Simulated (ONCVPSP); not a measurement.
# PBE ONCV dataset for molybdenum (Mo), fully relativistic all-electron reference.

ONCVPSP 4.0.1 was run on this input:

```
# ATOM AND REFERENCE CONFIGURATION
# atsym  z   nc   nv     iexc    psfile
  Mo 42.00    7    3        4      upf
#
#   n    l    f
    1    0    2.00
    2    0    2.00
    2    1    6.00
    3    0    2.00
    3    1    6.00
    3    2   10.00
    4    0    2.00
    4    1    6.00
    4    2    5.00
    5    0    1.00
#
# PSEUDOPOTENTIAL AND OPTIMIZATION
# lmax
    2
#
#   l,   rc,      ep,       ncon, nbas, qcut
    0    2.20    0.00    4    7    3.30
    1    1.70    0.00    3    8    9.40
    2    2.50    0.00    4    8    5.00
#
# LOCAL POTENTIAL
# lloc, lpopt,  rc(5),   dvloc0
    4    5    1.55   -1.00
#
# VANDERBILT-KLEINMAN-BYLANDER PROJECTORs
# l, nproj, debl
    0    3    3.40
    1    2    3.50
    2    2    1.40
#
# MODEL CORE CHARGE
# icmod, fcfact, rcfact
    3    2.25    1.50
#
# LOG DERIVATIVE ANALYSIS
# epsh1, epsh2, depsh
   -3.00    5.00    0.02
#
# OUTPUT GRID
# rlmax, drl
    6.00    0.01
#
# TEST CONFIGURATIONS
# ncnf
    4
# nvcnf
#   n    l    f
    3
    4    1    6.00
    4    2    5.00
    5    0    0.00
#
    3
    4    1    6.00
    4    2    4.00
    5    0    0.00
#
    3
    4    1    6.00
    4    2    3.00
    5    0    0.00
#
    4
    4    1    6.00
    4    2    5.00
    5    0    0.00
    5    1    1.00
#
```

Command:

```bash
oncvpspr.x < Mo.dat > Mo.out
```

Output (shortened: citation, most of the input echo, consistency checks and plot data are left out):

```
ONCVPSP  (Optimized Norm-Conservinng Vanderbilt PSeudopotential)
relativistic version 4.0.1

#   n    l    f        energy (Ha)
    1    0    2.00    -7.2811972D+02
    2    0    2.00    -1.0281411D+02
    2    1    6.00    -9.0664646D+01    -9.4580721D+01
    3    0    2.00    -1.7501427D+01
    3    1    6.00    -1.3724076D+01    -1.4368806D+01
    3    2   10.00    -8.0659938D+00    -8.1880527D+00
    4    0    2.00    -2.3635524D+00
    4    1    6.00    -1.3849074D+00    -1.4761221D+00
    4    2    5.00    -1.3499471D-01    -1.4248651D-01
    5    0    1.00    -1.5018118D-01

Reference configufation results
  iterations    29
  all-electron total energy (Ha)   -4.04920217D+03

Begin loop to  construct optimized pseudo wave functions
and semi-local pseudopoentials for all angular momenta

   Wellstate for l =  0  n =  7 kap= -1
     eigenvalue =   3.2498
     asymptotic potential =   3.7498
     half-point radius =  3.6556

   Wellstate for l =  0  n =  9 kap= -1
     eigenvalue =   6.6498
     asymptotic potential =   7.1498
     half-point radius =  4.0410

Calculating optimized projector #   1

 for l=   0

    Fraction of norm inside rc  0.122568
    Optimizing pswf for qcut=   3.30 a_B^-1,  ecut=   5.44 Ha

optimize: ERROR ps0norm > uunorm, code will stop
```

The run stopped because the continuity conditions at rc already need more norm inside rc than the all-electron wave has, so norm conservation cannot be met.

The run took about 0.45 s on one core of a shared server CPU.
